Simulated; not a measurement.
**Molecular dynamics of CH₂BF₂N**

Input file:

```yaml
crystal:
  periodic: [false, false, false]
  atoms:
    - { symbol: C, position_ang: [-0.923728, -0.029214, 1.059046] }
    - { symbol: "N", position_ang: [0.024086, 0.519018, 0.331303] }
    - { symbol: B, position_ang: [0.702726, -0.042702, -0.805955] }
    - { symbol: F, position_ang: [0.443252, -1.271741, -1.185759] }
    - { symbol: F, position_ang: [1.583211, 0.644393, -1.479177] }
    - { symbol: H, position_ang: [-1.268259, -1.037408, 0.823245] }
    - { symbol: H, position_ang: [-0.499988, 1.149656, 1.211697] }
basis:
  gaussian: { orbitals: "6-31G*" }
hamiltonian:
  xc: hf
md:
  timestep: 0.5
  n_steps: 200
  ensemble: nve
  temperature: 300.0
  initial_velocities: maxwell_boltzmann
  seed: 10378
```

Run as:

```bash
$ dft run input.yaml --threads 1 --pin off --max-ram 2048MiB --backend cpu --events-out ev --progress --plain --runs-dir out
```

It starts at the highest image of a converged band. Of that band: Neighbouring images differ by up to 2.5 eV, so the band resolves the path poorly. A vibrational analysis at the climbing image gives 2 clearly imaginary modes (2648i, 69i cm⁻¹): a point of higher order, so a lower path passes nearby.

Output, in part (one step line in 7, the closing report, with atoms numbered from 0):

```
md step     0: t =     0.00 fs  T =   300.0 K  F+E_penalty+E_count = -8626.40991488 eV  E_kin = 0.193890 eV  conserved = -8626.21602488 eV  (40 SCF iters)
md step     7: t =     3.50 fs  T =   160.4 K  F+E_penalty+E_count = -8626.31907788 eV  E_kin = 0.103677 eV  conserved = -8626.21540045 eV  (32 SCF iters)
md step    14: t =     7.00 fs  T =   135.5 K  F+E_penalty+E_count = -8626.30276009 eV  E_kin = 0.087560 eV  conserved = -8626.21520038 eV  (34 SCF iters)
md step    21: t =    10.50 fs  T =   970.9 K  F+E_penalty+E_count = -8626.83946437 eV  E_kin = 0.627492 eV  conserved = -8626.21197196 eV  (40 SCF iters)
md step    28: t =    14.00 fs  T =  4321.7 K  F+E_penalty+E_count = -8629.01939618 eV  E_kin = 2.793142 eV  conserved = -8626.22625426 eV  (35 SCF iters)
md step    35: t =    17.50 fs  T =  2159.2 K  F+E_penalty+E_count = -8627.61044126 eV  E_kin = 1.395471 eV  conserved = -8626.21497036 eV  (38 SCF iters)
md step    42: t =    21.00 fs  T =  1703.7 K  F+E_penalty+E_count = -8627.32027664 eV  E_kin = 1.101101 eV  conserved = -8626.21917552 eV  (36 SCF iters)
md step    49: t =    24.50 fs  T =  2819.0 K  F+E_penalty+E_count = -8628.05979714 eV  E_kin = 1.821898 eV  conserved = -8626.23789945 eV  (36 SCF iters)
md step    56: t =    28.00 fs  T =  1646.6 K  F+E_penalty+E_count = -8627.27714061 eV  E_kin = 1.064184 eV  conserved = -8626.21295642 eV  (37 SCF iters)
md step    63: t =    31.50 fs  T =  3715.5 K  F+E_penalty+E_count = -8628.63493899 eV  E_kin = 2.401305 eV  conserved = -8626.23363427 eV  (37 SCF iters)
md step    70: t =    35.00 fs  T =  2816.0 K  F+E_penalty+E_count = -8628.07234274 eV  E_kin = 1.819967 eV  conserved = -8626.25237555 eV  (36 SCF iters)
md step    77: t =    38.50 fs  T =   874.4 K  F+E_penalty+E_count = -8626.77727654 eV  E_kin = 0.565132 eV  conserved = -8626.21214471 eV  (36 SCF iters)
md step    84: t =    42.00 fs  T =  4183.6 K  F+E_penalty+E_count = -8628.93611865 eV  E_kin = 2.703881 eV  conserved = -8626.23223766 eV  (35 SCF iters)
md step    91: t =    45.50 fs  T =  3066.4 K  F+E_penalty+E_count = -8628.22402032 eV  E_kin = 1.981793 eV  conserved = -8626.24222699 eV  (35 SCF iters)
md step    98: t =    49.00 fs  T =   394.6 K  F+E_penalty+E_count = -8626.46546560 eV  E_kin = 0.254999 eV  conserved = -8626.21046617 eV  (36 SCF iters)
md step   105: t =    52.50 fs  T =  3133.4 K  F+E_penalty+E_count = -8628.26423171 eV  E_kin = 2.025132 eV  conserved = -8626.23910000 eV  (36 SCF iters)
md step   112: t =    56.00 fs  T =  3885.7 K  F+E_penalty+E_count = -8628.74378941 eV  E_kin = 2.511323 eV  conserved = -8626.23246627 eV  (34 SCF iters)
md step   119: t =    59.50 fs  T =  1599.1 K  F+E_penalty+E_count = -8627.24769437 eV  E_kin = 1.033518 eV  conserved = -8626.21417650 eV  (38 SCF iters)
md step   126: t =    63.00 fs  T =  1388.5 K  F+E_penalty+E_count = -8627.11432159 eV  E_kin = 0.897357 eV  conserved = -8626.21696432 eV  (52 SCF iters)
md step   133: t =    66.50 fs  T =  3221.9 K  F+E_penalty+E_count = -8628.30306571 eV  E_kin = 2.082293 eV  conserved = -8626.22077266 eV  (39 SCF iters)
md step   140: t =    70.00 fs  T =  2482.7 K  F+E_penalty+E_count = -8627.81980935 eV  E_kin = 1.604545 eV  conserved = -8626.21526403 eV  (38 SCF iters)
md step   147: t =    73.50 fs  T =   797.8 K  F+E_penalty+E_count = -8626.70125276 eV  E_kin = 0.515598 eV  conserved = -8626.18565462 eV  (36 SCF iters)
md step   154: t =    77.00 fs  T =  1423.4 K  F+E_penalty+E_count = -8627.13284611 eV  E_kin = 0.919931 eV  conserved = -8626.21291513 eV  (36 SCF iters)
md step   161: t =    80.50 fs  T =  3078.7 K  F+E_penalty+E_count = -8628.21020038 eV  E_kin = 1.989794 eV  conserved = -8626.22040679 eV  (36 SCF iters)
md step   168: t =    84.00 fs  T =  2519.6 K  F+E_penalty+E_count = -8627.84948779 eV  E_kin = 1.628449 eV  conserved = -8626.22103880 eV  (36 SCF iters)
md step   175: t =    87.50 fs  T =  1267.7 K  F+E_penalty+E_count = -8627.03358850 eV  E_kin = 0.819338 eV  conserved = -8626.21425034 eV  (41 SCF iters)
md step   182: t =    91.00 fs  T =  2721.7 K  F+E_penalty+E_count = -8627.98483856 eV  E_kin = 1.759044 eV  conserved = -8626.22579464 eV  (39 SCF iters)
md step   189: t =    94.50 fs  T =  3467.6 K  F+E_penalty+E_count = -8628.48660604 eV  E_kin = 2.241097 eV  conserved = -8626.24550920 eV  (36 SCF iters)
md step   196: t =    98.00 fs  T =  1592.9 K  F+E_penalty+E_count = -8627.24311988 eV  E_kin = 1.029515 eV  conserved = -8626.21360526 eV  (35 SCF iters)
md step   200: t =   100.00 fs  T =  2040.4 K  F+E_penalty+E_count = -8627.53581456 eV  E_kin = 1.318687 eV  conserved = -8626.21712773 eV  (38 SCF iters)
Total energy: -8627.53581456 eV, -317.0560932311 hartree
Atom 0 at    -0.981553    -0.092364     1.208535 Å, force     3.425372     2.475638    -3.671203 eV/Å
Atom 1 at    -0.007835     0.538381     0.274765 Å, force     0.327123     4.479470     4.426802 eV/Å
Atom 2 at     0.670972    -0.064863    -0.742983 Å, force     1.580136    -0.823447    -3.881444 eV/Å
Atom 3 at     0.475974    -1.275818    -1.237151 Å, force    -0.233609     0.126637     0.730971 eV/Å
Atom 4 at     1.559709     0.655400    -1.453445 Å, force    -0.466966    -0.404365     0.874177 eV/Å
Atom 5 at    -1.062423    -0.873532     0.470980 Å, force    -1.271561    -1.585514     0.857398 eV/Å
Atom 6 at     0.593540     1.576246     0.376662 Å, force    -3.360496    -4.268418     0.663299 eV/Å
Dipole moment:     0.068064     0.127010     0.041529 e Å
```

The run went to its last step. The conserved energy wandered by up to 5.7 meV per atom (net -0.2 meV per atom), which is poor conservation. The system heated up, since it started high on the potential surface and ran downhill. A run of 0.1 ps of so small a system gives no equilibrium averages. The orbitals stay closed-shell, which can raise the energy where a bond breaks towards radicals; this wasn't checked here.

The step under study would form N2–H7 and break C1–H7. These pairs go: N2–H7 1.20 → 1.20 Å, C1–H7 1.26 → 2.44 Å. In the last frame they stand as after the step (other bonds may differ from the relaxed reactants and products). These pairs come and go: their bonding changes 15 times, last at 100 of 100 fs, so the outcome isn't settled. It ends as one piece, CH2BF2N. Pairs count as bonded within 1.25 times the sum of covalent radii (0.12 Å more for H–H).

Last frame:

```xyz
7
Properties=species:S:1:pos:R:3
C -0.982 -0.092 1.208
N -0.008 0.538 0.275
B 0.671 -0.065 -0.743
F 0.476 -1.276 -1.237
F 1.560 0.655 -1.453
H -1.062 -0.874 0.471
H 0.594 1.576 0.377
```

Time of the run: 95 s on 1 thread of AMD EPYC 9R45 (Zen 5), with other jobs on the host, peak memory 0.15 GiB.
